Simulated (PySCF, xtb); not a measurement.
1-fluoro-1-methoxyethene (C3H5FO), SMILES O(C(F)=C)C.

GFN2-xTB (xtb 6.7.1) at its own geometry gives an orbital gap of 5.19 eV and a dipole moment of 1.18 D.

The structure is a stationary point at r2SCAN-D4/def2-SVP. The geometry has at least one imaginary mode, so it is a saddle point at that level. One conformer was computed; it need not be the lowest.

**Question.** What does ωB97X/def2-TZVP (PySCF) give? (An estimate is asked for; the answer gives what the named calculation found.)

**Answer.** gap 12.15 eV (levels -8.93 and 3.21 eV), dipole 1.52 D.
